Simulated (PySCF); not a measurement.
# Basis-set dependence of population analyses: `C[Si]1(Cl)CC1`

Compound: C3H7ClSi.
Z-matrix (Å and degrees, PBE0-D3(BJ)/def2-SVP geometry), rows numbered from 1:
```
C 
Si  1  1.8575
Cl  2  2.0699  1  111.82
C   2  1.8409  1  123.41  3   149.14
C   4  1.5628  2   64.87  1   108.42
H   1  1.1003  2  110.85  3   -62.94
H   1  1.0998  2  111.06  3    57.65
H   1  1.1007  2  109.15  3   177.50
H   4  1.0958  2  119.79  5   106.71
H   4  1.0966  2  119.99  5  -107.20
H   5  1.0966  2  120.28  4   107.16
H   5  1.0959  2  119.63  4  -106.69
```

PBE0 throughout (PySCF), one geometry, spherical d and f functions. Isolated species at its PBE0-D3(BJ)/def2-SVP geometry, gas phase. Atoms taken as equivalent share a column and are averaged.

Mulliken charges (e):

```
        basis  functions      C1     Si2     Cl3   C4/C5  H6/H7/H8  H9/H12  H10/H11
       STO-3G         40  -0.392  +0.771  -0.345  -0.315    +0.092  +0.084   +0.078
        6-31G         67  -0.809  +0.872  -0.297  -0.618    +0.214  +0.214   +0.200
     pcSseg-0         67  -1.180  +1.446  -0.349  -0.932    +0.277  +0.284   +0.273
       6-31G*         92  -0.758  +0.635  -0.267  -0.533    +0.215  +0.209   +0.197
      cc-pVDZ        113  -0.253  +0.405  -0.243  -0.198    +0.079  +0.067   +0.058
     def2-SVP        113  -0.323  +0.511  -0.258  -0.269    +0.089  +0.090   +0.081
  aug-cc-pVDZ        186  +0.396  +1.033  -0.491  +0.775    -0.240  -0.432   -0.451
6-311+G(2d,p)        193  -0.746  +0.887  -0.203  -0.482    +0.174  +0.128   +0.123
    def2-TZVP        209  -0.474  +0.417  -0.245  -0.344    +0.151  +0.137   +0.131
      cc-pVTZ        256  -0.379  +0.419  -0.246  -0.296    +0.116  +0.116   +0.108
     IGLO-III        263  -0.629  +1.064  -0.378  -0.503    +0.149  +0.137   +0.113
```

IAO charges (e):

| basis | functions | C1 | Si2 | Cl3 | C4/C5 | H6/H7/H8 | H9/H12 | H10/H11 |
| --- | --- | --- | --- | --- | --- | --- | --- | --- |
| STO-3G | 40 | -0.627 | +0.917 | -0.276 | -0.498 | +0.147 | +0.137 | +0.133 |
| 6-31G | 67 | -0.709 | +0.887 | -0.295 | -0.538 | +0.176 | +0.170 | +0.163 |
| pcSseg-0 | 67 | -0.717 | +0.919 | -0.286 | -0.554 | +0.175 | +0.170 | +0.163 |
| 6-31G* | 92 | -0.712 | +0.988 | -0.312 | -0.547 | +0.168 | +0.160 | +0.153 |
| cc-pVDZ | 113 | -0.709 | +0.990 | -0.307 | -0.550 | +0.166 | +0.160 | +0.153 |
| def2-SVP | 113 | -0.704 | +1.001 | -0.301 | -0.547 | +0.163 | +0.156 | +0.149 |
| aug-cc-pVDZ | 186 | -0.721 | +0.999 | -0.312 | -0.561 | +0.170 | +0.165 | +0.158 |
| 6-311+G(2d,p) | 193 | -0.732 | +1.027 | -0.312 | -0.571 | +0.171 | +0.165 | +0.158 |
| def2-TZVP | 209 | -0.735 | +1.039 | -0.314 | -0.574 | +0.171 | +0.165 | +0.158 |
| cc-pVTZ | 256 | -0.733 | +1.028 | -0.314 | -0.571 | +0.172 | +0.165 | +0.158 |
| IGLO-III | 263 | -0.735 | +1.034 | -0.309 | -0.575 | +0.171 | +0.165 | +0.158 |

Hirshfeld charges (e):

| basis | functions | C1 | Si2 | Cl3 | C4/C5 | H6/H7/H8 | H9/H12 | H10/H11 |
| --- | --- | --- | --- | --- | --- | --- | --- | --- |
| STO-3G | 40 | -0.103 | +0.467 | -0.279 | -0.117 | +0.024 | +0.021 | +0.018 |
| 6-31G | 67 | -0.181 | +0.324 | -0.168 | -0.164 | +0.054 | +0.049 | +0.046 |
| pcSseg-0 | 67 | -0.184 | +0.362 | -0.151 | -0.166 | +0.049 | +0.040 | +0.039 |
| 6-31G* | 92 | -0.181 | +0.312 | -0.155 | -0.165 | +0.055 | +0.049 | +0.046 |
| cc-pVDZ | 113 | -0.193 | +0.345 | -0.141 | -0.172 | +0.053 | +0.045 | +0.042 |
| def2-SVP | 113 | -0.197 | +0.347 | -0.127 | -0.176 | +0.053 | +0.044 | +0.041 |
| aug-cc-pVDZ | 186 | -0.209 | +0.363 | -0.132 | -0.187 | +0.055 | +0.048 | +0.046 |
| 6-311+G(2d,p) | 193 | -0.199 | +0.353 | -0.131 | -0.181 | +0.053 | +0.046 | +0.044 |
| def2-TZVP | 209 | -0.203 | +0.352 | -0.130 | -0.182 | +0.055 | +0.046 | +0.044 |
| cc-pVTZ | 256 | -0.203 | +0.355 | -0.135 | -0.181 | +0.055 | +0.046 | +0.044 |
| IGLO-III | 263 | -0.207 | +0.353 | -0.118 | -0.185 | +0.054 | +0.045 | +0.044 |

ESP-fitted charges (e):

```tsv
basis	functions	C1	Si2	Cl3	C4/C5	H6/H7/H8	H9/H12	H10/H11
STO-3G	40	-0.681	+0.705	-0.325	-0.343	+0.182	+0.112	+0.109
6-31G	67	-0.799	+0.515	-0.263	-0.416	+0.238	+0.167	+0.165
pcSseg-0	67	-0.962	+0.665	-0.260	-0.490	+0.271	+0.178	+0.184
6-31G*	92	-0.753	+0.401	-0.184	-0.402	+0.229	+0.159	+0.167
cc-pVDZ	113	-0.678	+0.355	-0.157	-0.363	+0.210	+0.140	+0.149
def2-SVP	113	-0.695	+0.374	-0.147	-0.373	+0.211	+0.139	+0.150
aug-cc-pVDZ	186	-0.772	+0.406	-0.163	-0.386	+0.232	+0.147	+0.156
6-311+G(2d,p)	193	-0.778	+0.390	-0.151	-0.395	+0.236	+0.150	+0.161
def2-TZVP	209	-0.778	+0.401	-0.148	-0.397	+0.234	+0.148	+0.160
cc-pVTZ	256	-0.758	+0.399	-0.154	-0.387	+0.228	+0.145	+0.155
IGLO-III	263	-0.744	+0.352	-0.127	-0.380	+0.227	+0.142	+0.157
```

Some averages cover members that differ in this geometry, most widely: C4/C5, ESP-fitted in pcSseg-0 -0.510 to -0.469; H6/H7/H8, Mulliken in aug-cc-pVDZ -0.258 to -0.226; C4/C5, ESP-fitted in 6-31G -0.432 to -0.401; C4/C5, ESP-fitted in def2-SVP -0.388 to -0.358 e.

Q: Which scheme is steadiest as the basis changes?

A: Largest range over the bases for any column: IAO 0.15 e, Hirshfeld 0.16 e, ESP-fitted 0.35 e, Mulliken 1.71 e. IAO and Hirshfeld charges move least and Mulliken charges most, counted in e. Without the minimal STO-3G basis the ranges are IAO 0.15, Hirshfeld 0.05, ESP-fitted 0.31, Mulliken 1.71 e.

Q: How much do the charges still move between the two largest bases, cc-pVTZ and IGLO-III?

A: At most, over all atoms: Mulliken 0.645 e, IAO 0.006 e, Hirshfeld 0.017 e, ESP-fitted 0.046 e.

Q: What do the same runs give for the total energy, the frontier levels and the dipole moment?

A: 
```
        basis  energy (Eh)  HOMO (eV)  LUMO (eV)  μ (D)
       STO-3G    -858.1040      -5.11       3.90   2.65
        6-31G    -867.7108      -6.95       0.67   2.81
     pcSseg-0    -866.6941      -7.28       0.61   2.46
       6-31G*    -867.7916      -6.69       0.92   2.23
      cc-pVDZ    -867.8365      -6.72       0.88   1.99
     def2-SVP    -867.5127      -6.75       1.01   1.83
  aug-cc-pVDZ    -867.8493      -6.81      -0.25   1.97
6-311+G(2d,p)    -867.8907      -6.84      -0.12   1.91
    def2-TZVP    -867.9035      -6.79       0.61   1.84
      cc-pVTZ    -867.9099      -6.79       0.61   1.89
     IGLO-III    -867.9011      -6.78       0.46   1.72
```

The dipole is fixed by the density alone, so its range of 1.09 D shows that the density itself changes with the basis, not only its division among atoms.

Run times: 11 timed runs behind this (inputs of 12 atoms) needed 2.6 to 30 s of wall time each (median 9.2 s), on one thread of Arm Neoverse V1 or Arm Neoverse V2. Among them: PBE0/STO-3G NMR shielding, 2.6 s; PBE0/6-31G NMR shielding, 5.1 s; PBE0/def2-SVP NMR shielding, 8.5 s; PBE0/aug-cc-pVDZ NMR shielding, 18 s; PBE0/def2-TZVP NMR shielding, 22 s; PBE0/cc-pVTZ NMR shielding, 30 s. This isn't a like-for-like benchmark. The hosts were shared with other jobs.
